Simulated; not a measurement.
The numbers below are computed, except where a source is named.
Lr XVII, 87 electrons, occupied as [Hg] 5f7.

Level of theory: scalar-relativistic Kohn-Sham, PBE, spin-polarised, spherical densities, point nucleus; open shells are filled with parallel spins first (spin-orbit coupling, left out, can overturn this in heavy ions) (a radial shooting solver on a logarithmic mesh with Libxc functionals).

Energy parts (eV):
total: -1019602.52
kinetic: 1278212.63
electron-nucleus: -2625826.99
Hartree: 343523.21
exchange-correlation: -15511.38

Orbitals (lengths in bohr, moments of r in powers of bohr; r(max) is where P^2 peaks; r(90%) holds 90 % of the orbital's charge):
| orbital | occ. | eigenvalue (eV) | r(90%) | r(max) | <r^2> | <r^4> |
|---|---|---|---|---|---|---|
| 1s down | 1 | -154679.8 | 0.0214 | 0.006451 | 0.0001855 | 1.031e-07 |
| 1s up | 1 | -154679.8 | 0.0214 | 0.006451 | 0.0001855 | 1.031e-07 |
| 2s up | 1 | -30528.40 | 0.0751 | 0.04001 | 0.002731 | 0.00001330 |
| 2s down | 1 | -30528.34 | 0.0751 | 0.04001 | 0.002731 | 0.00001329 |
| 2p up | 3 | -24155.14 | 0.0761 | 0.03566 | 0.002641 | 0.00001404 |
| 2p down | 3 | -24155.08 | 0.0761 | 0.03566 | 0.002641 | 0.00001404 |
| 3s up | 1 | -8216.869 | 0.182 | 0.1145 | 0.01760 | 0.0004690 |
| 3s down | 1 | -8215.193 | 0.182 | 0.1145 | 0.01759 | 0.0004689 |
| 3p up | 3 | -6494.331 | 0.196 | 0.1206 | 0.01999 | 0.0006257 |
| 3p down | 3 | -6492.510 | 0.196 | 0.1206 | 0.01999 | 0.0006255 |
| 3d up | 5 | -5276.059 | 0.186 | 0.09922 | 0.01685 | 0.0004929 |
| 3d down | 5 | -5274.608 | 0.186 | 0.09921 | 0.01685 | 0.0004927 |
| 4s up | 1 | -2461.777 | 0.379 | 0.2537 | 0.07931 | 0.008960 |
| 4s down | 1 | -2460.738 | 0.379 | 0.2537 | 0.07932 | 0.008961 |
| 4p up | 3 | -1902.385 | 0.420 | 0.2775 | 0.09639 | 0.01344 |
| 4p down | 3 | -1901.534 | 0.420 | 0.2776 | 0.09636 | 0.01343 |
| 4d up | 5 | -1437.848 | 0.443 | 0.2799 | 0.1039 | 0.01640 |
| 4d down | 5 | -1436.870 | 0.443 | 0.2799 | 0.1038 | 0.01635 |
| 4f up | 7 | -978.2414 | 0.442 | 0.2380 | 0.09664 | 0.01596 |
| 4f down | 7 | -976.6508 | 0.441 | 0.2382 | 0.09652 | 0.01589 |
| 5s up | 1 | -819.7272 | 0.746 | 0.5121 | 0.3148 | 0.1370 |
| 5s down | 1 | -814.8884 | 0.744 | 0.5111 | 0.3131 | 0.1357 |
| 5p up | 3 | -636.5426 | 0.850 | 0.5759 | 0.4050 | 0.2292 |
| 5p down | 3 | -630.5355 | 0.848 | 0.5745 | 0.4030 | 0.2272 |
| 5d up | 5 | -470.6736 | 0.968 | 0.6344 | 0.5142 | 0.3797 |
| 5d down | 5 | -464.0179 | 0.967 | 0.6326 | 0.5125 | 0.3784 |
| 6s up | 1 | -351.1780 | 1.41 | 0.9936 | 1.147 | 1.769 |
| 6s down | 1 | -345.3932 | 1.42 | 0.9959 | 1.161 | 1.814 |
| 5f up | 7 | -311.5108 | 1.17 | 0.7126 | 0.7153 | 0.7789 |
| 5f down | 0 | -304.6888 | 1.17 | 0.7105 | 0.7198 | 0.7947 |

The highest occupied level is 5f up at -311.51 eV. For comparison, the ionisation energy in NIST's Atomic Spectra Database is 344 eV (theoretical). In exact Kohn-Sham theory the highest level is minus the ionisation energy, but local and semilocal functionals leave it too shallow, through self-interaction and a potential that decays too fast; potentials with the right tail come closer.

The run behind this took 0.26 s on one thread (processor not recorded).
